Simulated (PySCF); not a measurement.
Two species compared at the same levels of theory.

First species: C6H11FO2.
InChI=1S/C6H11FO2/c1-6(2,4-9-3)5(7)8/h4H2,1-3H3

Second species: C₆H₁₁N.
InChI=1S/C6H11N/c1-6(7-2)4-3-5(4)6/h4-5,7H,3H2,1-2H3/t4-,5+,6+

Levels: PBE0/pcSseg-1 for dipole moment, HOMO energy, LUMO energy and HOMO–LUMO gap; GFN2-xTB for rotational constant A and rotational constant C. Geometries: GFN2-xTB. All species are isolated and taken at one optimised geometry, non-relativistic unless stated; the electronic structure was computed with PySCF and density fitting.

Dipoles, sizes and rotational constants follow the conformer. The torsions of the flexible species, by atom-mapped SMILES:
- `[CH3:1][O:2][CH2:3][C:4]([CH3:5])([CH3:6])[C:7](=[O:8])[F:9]`: C1–O2–C3–C4 179°, O2–C3–C4–C5 -62°, C3–C4–C7–O8 -125°
- `[CH3:1][NH:2][C@@:3]1([CH3:4])[C@@H:5]2[CH2:6][C@H:7]12`: C1–N2–C3–C4 -65°

Q: Which has the higher HOMO energy?

A: The second: -6.36 eV against -7.81 eV, a difference of 1.45 eV.

Q: Which of the two has the higher HOMO–LUMO gap, and by how much?

A: The second: 7.90 eV against 7.39 eV, a difference of 0.51 eV.

Q: Which of the two has the higher rotational constant C, and by how much?

A: The second: 1.807 GHz against 0.922 GHz, a difference of 0.885 GHz.

Q: Which of the two has the higher rotational constant A, and by how much?

A: The second: 5.083 GHz against 2.634 GHz, a difference of 2.449 GHz.

Q: Which has the higher LUMO energy?

A: The second: 1.54 eV against -0.42 eV, a difference of 1.96 eV.

Q: Which has the higher dipole moment?

A: The first: 3.12 D against 0.59 D, a difference of 2.53 D.

On the first: The dipole equals about 10.4 × 10⁻³⁰ C·m (1 D = 3.33564 × 10⁻³⁰ C·m).

On the second: A dipole of 0.59 D is allowed in C1, and pure rotational transitions are dipole-allowed. The dipole equals about 2.0 × 10⁻³⁰ C·m (1 D = 3.33564 × 10⁻³⁰ C·m).

Cost: of two timed runs behind this (PBE0/pcSseg-1 NMR shielding; inputs of 18 to 20 atoms), the shorter needed 22 s of wall time and the longer 1.7 min, on one thread of Arm Neoverse V1 (where recorded). Some hosts were shared, so the times are rough.
